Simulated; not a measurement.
Values are calculated unless marked as measured or tabulated.
Problem. The tennessine ion Ts8+ is in [Rn] 5f14 6d(3/2: 4, 5/2: 5). Level of theory: Dirac Kohn-Sham, BLYP, spin-unpolarised, spherical densities, finite nucleus; Fermi nuclear charge, rms radius of each element as measured or else 0.836 A^(1/3) + 0.57 fm (a radial shooting solver on a logarithmic mesh with Libxc functionals). Sub-shells are occupied by j as written (lower j first in brackets). One electron is removed from 6p3/2, 5f7/2, 6d3/2, 6d5/2 in turn, with full relaxation. Which removal costs least, and what does each cost?

Solution. 6d5/2 130.40 eV; 6d3/2 137.91 eV; 6p3/2 196.11 eV; 5f7/2 246.89 eV. The 6d5/2 electron leaves first.

Run times: 5 timed runs behind this took 0.25 to 0.27 s of wall time each (median 0.26 s), on one thread (processor not recorded).
